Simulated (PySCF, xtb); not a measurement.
Ga(F)2(OH)(OH2) (F₂GaH₃O₂), SMILES O.[OH][Ga]([F])[F] (of its parts, which are bonded in the computed structure), neutral, multiplicity 1. Other conformers were not sampled.

Harmonic wavenumbers (cm⁻¹) from GFN2-xTB run with xtb at its own minimum, in rising order: 49, 86, 108, 128, 144, 174, 204, 277, 414, 424, 439, 495, 563, 679, 1402, 3470, 3481, 3648.

**Question.** What does PBE-D3(BJ)/def2-SVP run with PySCF give at its own minimum? (Estimate from the structure and the level; the computed values follow.)

**Answer.** 40, 114, 161, 171, 211, 229, 339, 351, 597, 617, 675, 707, 720, 817, 1556, 3548, 3685, 3748. Paired by order, the mean absolute difference is 118 cm⁻¹ and the zero-point energies are 23.1 and 26.1 kcal/mol.
